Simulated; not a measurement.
Species: Cm86+. Configuration: [Ne]. Calculated with a radial shooting solver on a logarithmic mesh with Libxc functionals: Dirac Kohn-Sham, BLYP, spin-unpolarised, spherical densities, finite nucleus; Fermi nuclear charge, rms radius 5.8153 fm.

Unscreened Slater integrals over Kohn-Sham orbitals (hartree). Large and small components are both included. Empty in this configuration: 3s1/2.

\begin{tabular}{lr}
integral & value \\ \hline
F0(2p3/2,2p3/2) & 17.418 \\
F2(2p3/2,2p3/2) & 8.2736 \\
F0(2p3/2,2p1/2) & 19.216 \\
G2(2p3/2,2p1/2) & 7.7531 \\
F0(2p3/2,2s1/2) & 17.279 \\
G1(2p3/2,2s1/2) & 9.7985 \\
F0(2p3/2,1s1/2) & 23.797 \\
G1(2p3/2,1s1/2) & 3.7296 \\
F0(2p3/2,3s1/2) & 9.0976 \\
G1(2p3/2,3s1/2) & 0.96258 \\
F0(2p1/2,2p1/2) & 21.968 \\
F0(2p1/2,2s1/2) & 19.126 \\
G1(2p1/2,2s1/2) & 9.2579 \\
F0(2p1/2,1s1/2) & 31.091 \\
G1(2p1/2,1s1/2) & 4.7755 \\
F0(2p1/2,3s1/2) & 9.5097 \\
G1(2p1/2,3s1/2) & 0.98426 \\
F0(2s1/2,2s1/2) & 17.467 \\
F0(2s1/2,1s1/2) & 25.877 \\
G0(2s1/2,1s1/2) & 3.5663 \\
F0(2s1/2,3s1/2) & 9.1492 \\
G0(2s1/2,3s1/2) & 0.95144 \\
F0(1s1/2,1s1/2) & 75.334 \\
F0(1s1/2,3s1/2) & 11.201 \\
G0(1s1/2,3s1/2) & 0.85319 \\
F0(3s1/2,3s1/2) & 7.0111 \\
\end{tabular}

Time and hardware: the run behind this took 0.06 s on one thread (processor not recorded).
